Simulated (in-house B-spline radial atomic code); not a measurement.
# RPA and G0W0 on BLYP: Rn VII (Rn6+)

Configuration [Xe] 4f14 5d10 6s2, mean-field start BLYP. Computed with an all-electron radial atomic-structure program (B-spline basis): all electrons, scalar-relativistic (spin-free one-electron X2C), finite nucleus, each spin shell either full or empty, empty states to l = 9 with an (l + 1/2)⁻⁴ tail; G0W0 by contour deformation at full frequency.

Without the two-electron picture change, the correlation of inner shells comes somewhat too large for so heavy an element.

Command:
```bash
python run_gw.py task.json out
```
Settings (radii: box in bohr, nucleus in fm):
```
Z                        86
electrons                80
configuration            [Xe] 4f14 5d10 6s2
hamiltonian              x2c
method                   b88,lyp
lmax                     9
rms_radius               5.6915
spin_polarised           False
box_radius               9.29
intervals                66
ion_configuration        [Xe] 4f14 5d10 6s1
```

Time taken, with all properties: 13 s on 1 thread of Arm Neoverse V2, on a shared host.

Energies (hartree):

```csv
term,value
mean-field total,-23556.24187
Hartree-Fock functional on these orbitals,-23548.45285
direct second order,-8.3398
second-order exchange,2.0543
SOSEX correction,1.9397
```

(1) What is the RPA correlation energy, and what remains with SOSEX?

Quasi-particle levels (eV):

| level | occupied | mean field | Σx - vxc | Σc | QP weight | G0W0 |
| --- | --- | --- | --- | --- | --- | --- |
| 6s | yes | -85.06 | -3.66 | ? | ? | ? |
| 6p | no | -66.59 | 6.69 | -1.76 | 0.969 | -61.66 |

G0W0 = mean field + (Σx - vxc) + Σc, with Σc (partial-wave tail included) taken at the quasi-particle energy. Only the outer levels were computed. Levels of low weight are left out.

(2) Where does G0W0 put 6s?

(3) What does it cost to remove one electron (to [Xe] 4f14 5d10 6s1) by differences of total energies, each species on its own start (correlation terms add to the Hartree-Fock functional)?

## Answers

(1) RPA gives -7.3743 hartree (-2.51 eV per electron); RPA + SOSEX gives -5.4346, and the second-order doubles -6.2855 hartree (no singles). RPA lacks exchange-type terms and so overcorrelates at short range.

(2) At -91.46 eV, with Σc = -2.74 eV and a quasi-particle weight of 0.968. The tabulated removal energy is 88 ± 2 eV (NIST, tabulated theory); the calculation leaves out spin-orbit coupling, Breit and QED terms, and what these don't explain is the method's own error.

(3) BLYP 91.39 eV, Hartree-Fock functional 88.30 eV, + RPA 91.29 eV, + RPA + SOSEX 90.65 eV, + second order 92.34 eV. Tabulated: 88 ± 2 eV (NIST, tabulated theory); the calculation leaves out spin-orbit coupling, Breit and QED terms, and what these don't explain is the method's own error.
